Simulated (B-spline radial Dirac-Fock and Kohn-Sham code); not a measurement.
**Electron-impact ionisation of Cu⁺**

System: copper as Cu⁺ in the configuration 1s2 2s2 2p6 3s2 3p6 3d10.

The run's input, task.json:

```json
{"items": [{
  "Z": 29,
  "q": 1,
  "cfg": [[1, 0, 2], [2, 0, 2], [2, 1, 6], [3, 0, 2], [3, 1, 6], [3, 2, 10]],
  "A": 63,
  "rrms": 3.8823,
  "do": "impact",
  "T": [10.0, 15.0, 20.0, 30.0, 40.0, 50.0, 70.0, 100.0, 150.0, 200.0, 300.0, 500.0, 1000.0, 2000.0, 3000.0, 5000.0, 10000.0, 15000.0, 20000.0, 30000.0, 50000.0, 100000.0, 200000.0, 300000.0, 1000000.0],
  "ie": 20.2924
}]}
```

Run with: `python xray2_run.py task.json out`

Calculated with a radial atomic solver, using the relativistic binary-encounter-Bethe (RBEB) model with Dirac-Fock orbital kinetic energies; direct ionisation only. For shells bound by less than 100 eV the term U + B of the denominator is divided by n when n is 3 or more, and by 2 for n = 1, 2 in singly charged ions. Excitation-autoionisation and multiple ionisation are left out; it is a semi-empirical estimate, least reliable for totals near the maximum.

Orbital inputs (open shells are filled statistically over j, and the NIST value is set on the highest orbital of the configuration average):

```
subshell  N  B (eV)                                  source of B   U (eV)
      1s  2  9060.7                                Dirac-Fock −ε  11443.9
      2s  2  1142.5                                Dirac-Fock −ε   2194.1
   2p1/2  2   996.9                                Dirac-Fock −ε   2151.8
   2p3/2  4   976.1                                Dirac-Fock −ε   2075.9
      3s  2   148.9                                Dirac-Fock −ε    463.8
   3p1/2  2   102.1                                Dirac-Fock −ε    412.5
   3p3/2  4   99.32                                Dirac-Fock −ε    399.0
   3d3/2  4   20.65  NIST ionisation energy + computed splitting    258.4
   3d5/2  6   20.29                       NIST ionisation energy    254.4
```

Inner-shell cross sections in barn (the model is not trusted for the total of d- and f-block atoms):

| T (eV) | K | L1 | L2 | L3 |
| --- | --- | --- | --- | --- |
| 1000 | – | – | 49.4 | 823 |
| 2000 | – | 8830 | 13500 | 29000 |
| 3000 | – | 13800 | 18800 | 39800 |
| 5000 | – | 16400 | 21000 | 44000 |
| 10000 | 25.5 | 15000 | 18500 | 38300 |
| 15000 | 146 | 12900 | 15600 | 32300 |
| 20000 | 217 | 11200 | 13500 | 27800 |
| 30000 | 277 | 8970 | 10700 | 22000 |
| 50000 | 295 | 6610 | 7820 | 16100 |
| 100000 | 263 | 4360 | 5130 | 10500 |
| 200000 | 219 | 3050 | 3570 | 7320 |
| 300000 | 200 | 2600 | 3040 | 6230 |
| 1e+06 | 186 | 2120 | 2480 | 5070 |
